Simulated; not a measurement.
The gradient vanishes at this geometry of isotetrasilane.

```xyz
14

Si    -1.6992     1.4185     0.1587
Si     0.0082     0.0491    -0.6804
Si     2.0823     0.7510     0.1563
Si    -0.3842    -2.1771    -0.0140
H     -1.7062     1.3230     1.6526
H     -1.4915     2.8497    -0.2277
H     -3.0338     0.9712    -0.3515
H      0.0213     0.1300    -2.1794
H      2.0568     0.6611     1.6503
H      2.3778     2.1661    -0.2324
H      3.1824    -0.1275    -0.3531
H     -0.5343    -3.0709    -1.2045
H      0.7538    -2.6804     0.8184
H     -1.6335    -2.2638     0.8066
```
Charge 0, spin multiplicity 1.

### Question
Is this stationary point a minimum or a saddle point for PBE-D3(BJ)/def2-TZVP, restricted? Give the evidence from the Hessian.

### Answer
First-order saddle, 84i cm⁻¹. Vibrational wavenumbers (cm⁻¹): 84i, 80, 81, 93, 101, 104, 340, 402, 426, 435, 438, 456 (the lowest ones). The lowest imaginary mode moves mainly H12, H14, H13. Stepping along it and relaxing lowers the energy by 0.78 kcal/mol: the bonds are kept (that point against this one: another conformation, H–Si–Si–Si torsions 59° against 0/1/59/60°), and the point group is then C3v (minimum). The finite-difference Hessian keeps the D3 coordination weights fixed.
